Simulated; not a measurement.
The numbers below are computed, except where a source is named.
Hs4+, configuration [Rn] 5f14 6d4.

Code: a radial shooting solver on a logarithmic mesh with Libxc functionals. Model: Dirac Kohn-Sham, BLYP, spin-unpolarised, spherical densities, finite nucleus; open shells are shared between the two j in proportion to 2j + 1; Fermi nuclear charge, rms radius 5.97 fm (estimated from 0.836 A^(1/3) + 0.57 fm).

Energy parts (eV):
| part | energy |
|---|---|
| total | -1166263.59 |
| kinetic | 1601257.03 |
| electron-nucleus | -3166573.36 |
| Hartree | 416823.58 |
| exchange-correlation | -17770.84 |

Orbitals (lengths in bohr, moments of r in powers of bohr; r(90%) holds 90 % of the orbital's charge):
| orbital | occ. | eigenvalue (eV) | r(90%) | <1/r> | <r> |
|---|---|---|---|---|---|
| 1s1/2 | 2 | -173528.6 | 0.0199 | 169.8 | 0.01052 |
| 2s1/2 | 2 | -34668.23 | 0.0695 | 44.91 | 0.04319 |
| 2p1/2 | 2 | -33720.87 | 0.0589 | 45.30 | 0.03386 |
| 2p3/2 | 4 | -24887.02 | 0.0759 | 27.52 | 0.04654 |
| 3s1/2 | 2 | -9216.602 | 0.169 | 15.89 | 0.1139 |
| 3p1/2 | 2 | -8758.287 | 0.161 | 15.89 | 0.1056 |
| 3p3/2 | 4 | -6640.650 | 0.192 | 11.16 | 0.1282 |
| 3d3/2 | 4 | -5920.836 | 0.171 | 11.06 | 0.1095 |
| 3d5/2 | 6 | -5542.466 | 0.179 | 10.30 | 0.1158 |
| 4s1/2 | 2 | -2601.322 | 0.351 | 6.784 | 0.2447 |
| 4p1/2 | 2 | -2380.047 | 0.349 | 6.699 | 0.2404 |
| 4p3/2 | 4 | -1785.860 | 0.407 | 5.086 | 0.2822 |
| 4d3/2 | 4 | -1439.848 | 0.405 | 4.917 | 0.2741 |
| 4d5/2 | 6 | -1340.224 | 0.420 | 4.647 | 0.2855 |
| 4f5/2 | 6 | -885.0148 | 0.405 | 4.427 | 0.2655 |
| 4f7/2 | 8 | -856.1721 | 0.412 | 4.326 | 0.2708 |
| 5s1/2 | 2 | -676.1901 | 0.687 | 3.120 | 0.4881 |
| 5p1/2 | 2 | -579.5975 | 0.707 | 3.015 | 0.4979 |
| 5p3/2 | 4 | -414.7663 | 0.826 | 2.388 | 0.5823 |
| 5d3/2 | 4 | -273.8017 | 0.899 | 2.178 | 0.6223 |
| 5d5/2 | 6 | -250.0121 | 0.938 | 2.067 | 0.6489 |
| 6s1/2 | 2 | -146.3288 | 1.45 | 1.350 | 1.026 |
| 6p1/2 | 2 | -113.6971 | 1.58 | 1.236 | 1.106 |
| 5f5/2 | 6 | -87.4618 | 1.21 | 1.652 | 0.7907 |
| 5f7/2 | 8 | -82.9502 | 1.24 | 1.608 | 0.8108 |
| 6p3/2 | 4 | -82.5412 | 1.91 | 0.9740 | 1.338 |
| 6d3/2 | 1.6 | -45.6697 | 2.52 | 0.7422 | 1.719 |
| 6d5/2 | 2.4 | -43.0339 | 2.65 | 0.7014 | 1.807 |

The highest occupied level is 6d5/2 at -43.034 eV. Summed over all electrons, <r^2> = 48.12 bohr^2, which gives a Langevin (diamagnetic) susceptibility term of -38.1 x 10^-6 cm^3/mol. The electron density at the nucleus is 2.461e+07 e/bohr^3. For comparison, the ionisation energy in NIST's Atomic Spectra Database is 51.2 eV (semi-empirical). In exact Kohn-Sham theory the highest level is minus the ionisation energy, but local and semilocal functionals leave it too shallow, through self-interaction and a potential that decays too fast; potentials with the right tail come closer. The density falls to 0.001 e/bohr^3 at r = 3.45 bohr.

Beside tabulated values, note that spin-unpolarised runs miss the spin-polarisation part of the exchange energy of open shells.

The calculation behind this took 0.22 s (wall time) on one thread (processor not recorded).
